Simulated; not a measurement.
Values are calculated unless marked as measured or tabulated.
All-electron atom: Pd3+ in [Ar] 3d10 4s2 4p5 4d7 5p1 (not the ground configuration). Code: a radial shooting solver on a logarithmic mesh with Libxc functionals. Model: Dirac Kohn-Sham, PBE, spin-unpolarised, spherical densities, point nucleus; open shells fill j = l - 1/2 first.

Normalised radial functions P(r) = r R(r) (large component), r in bohr:

r	4s1/2	4d3/2
0.00192	0.0790	0.0000
0.002957	0.1127	0.0000
0.004519	0.1553	0.0001
0.00696	0.2054	0.0004
0.01064	0.2502	0.0012
0.01625	0.2652	0.0036
0.02503	0.2052	0.0111
0.03825	0.0275	0.0317
0.05892	-0.2545	0.0845
0.09004	-0.4396	0.1933
0.1387	-0.2016	0.3649
0.2119	0.4296	0.4953
0.3238	0.6247	0.3612
0.4988	-0.2782	-0.1839
0.7622	-1.1734	-0.8036
1.174	-0.8925	-0.9433
1.794	-0.2468	-0.5699
2.763	-0.0202	-0.1714
4.223	-0.0003	-0.0205
6.453	0.0000	-0.0006

4s1/2: eigenvalue -133.77 eV, 3 radial nodes at r = 0.0401, 0.161, 0.451 bohr, <r> = 0.931 bohr, 90 % of the charge inside 1.35 bohr. 4d3/2: eigenvalue -48.196 eV, 1 radial node at r = 0.442 bohr, <r> = 1.25 bohr, 90 % of the charge inside 1.92 bohr.

Timing: the run behind this took 0.2 s (wall time) on one thread of Arm Neoverse N1. The host was shared with other jobs, which can slow a run.
